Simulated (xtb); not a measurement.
C$_{7}$H$_{7}$O, doublet, at a GFN2-xTB geometry.

The xtb input:
```
$ xtb mol.xyz --gfn 2 --uhf 1 --json

# file mol.xyz
15

C     -2.77305369    -0.08930861     0.15777734
O     -1.73653823     0.61850538    -0.47369518
C     -0.45150274     0.26462858    -0.21128690
C      0.56983971     0.95387277    -0.82654777
C      1.89273125     0.71169442    -0.66007478
C      2.26777463    -0.32046935     0.20500191
C      1.28276819    -1.04249024     0.84701157
C     -0.06077755    -0.76540013     0.65151389
H     -3.69720812     0.36304611    -0.19889193
H     -2.72260331     0.00669117     1.24778244
H     -2.76288540    -1.15013472    -0.11501725
H      2.64320398     1.29210740    -1.17494675
H      3.31299291    -0.54068682     0.36104075
H      1.55711830    -1.84343879     1.51879527
H     -0.80499138    -1.35079208     1.17042731
```

**Question.** What does this run give for the partial charges in atom order, total energy, dipole moment?

**Answer.** 
| Item | Value |
|---|---|
| partial charges in atom order | C1 0.04, O2 -0.26, C3 0.16, C4 -0.08, C5 -0.02, C6 -0.04, C7 -0.04, C8 -0.07, H9 0.06, H10 0.04, H11 0.04, H12 0.05, H13 0.04, H14 0.04, H15 0.04 |
| total energy | -22.502305 Ha |
| dipole moment | 2.18 D |
